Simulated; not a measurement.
Reactions of CH₄AlFS (`C[S][AlH][F]`).

Program: an electronic-structure code. Geometries: PBE0-D4/def2-TZVP. ΔE: electronic, gas phase. CBS: MP2 limit from def2 TZ/QZ plus the TZ coupled-cluster correction, frozen cores. Small cases extrapolate CCSD(T) itself. Functionals use def2-TZVPP. def2 core potentials past Kr. For Ge, In outer-core shells are correlated without core-valence functions, which leaves a few kJ/mol of doubt a bond. Scalar relativity is left out up to krypton. Each species was taken in one conformer, which may not be the lowest.

```tsv
reaction	ωB97M-V (kJ/mol)
`C[S][AlH][F]` + `B[SiH2]COC` → `[BH2][AlH][S]C` + `COC[SiH2]F`	66
`C[S][AlH][F]` + H₂O → `C[S][AlH][OH]` + H–F	48
`C[S][AlH][F]` + `N[SiH3]` → `[F][AlH][NH][SiH3]` + CH₃SH	0
`C[S][AlH][F]` + `CNC` → `C[N](C)[AlH][F]` + CH₃SH	13
`C[S][AlH][F]` + `[OH][InH2]` → `C[S][AlH][O][InH2]` + H–F	35
`C[S][AlH][F]` + `N=C=O` → `O=C=[N][AlH][F]` + CH₃SH	-39
`C[S][AlH][F]` + `[NH2][Ge][SH]` → `C[S][Ge][NH2]` + `[F][AlH][SH]`	-4
`C[S][AlH][F]` + `CC(C)(C)N` → `C[S][Al]([NH2])[F]` + `CC(C)C`	-144
`C[S][AlH][F]` + `O[SiH3]` → `O[SiH2][AlH][F]` + CH₃SH	122
```

Task: Give the CCSD(T)/CBS values in the same order. (Estimate.)

Result: the program gave: 67, 48, 0, 14, 29, -38, -6, -146, 121 kJ/mol.

Largest T1 diagnostic: 0.018, for `N=C=O`.

Extrapolated directly: `C[S][AlH][F]` + `N=C=O` → `O=C=[N][AlH][F]` + CH₃SH.

Wall-clock times of runs on species here (2 to 16 atoms): PBE0-D4/def2-TZVPP single point (24 runs), 0.15 to 6.5 s each; PBE0-D4/def2-TZVP vibrational analysis (20 runs), 0.8 s to 5.1 min each. They ran on 2 to 4 threads of various AMD EPYC, Arm Neoverse and Intel Xeon processors (where recorded). Some hosts were shared, and the program was a development build.
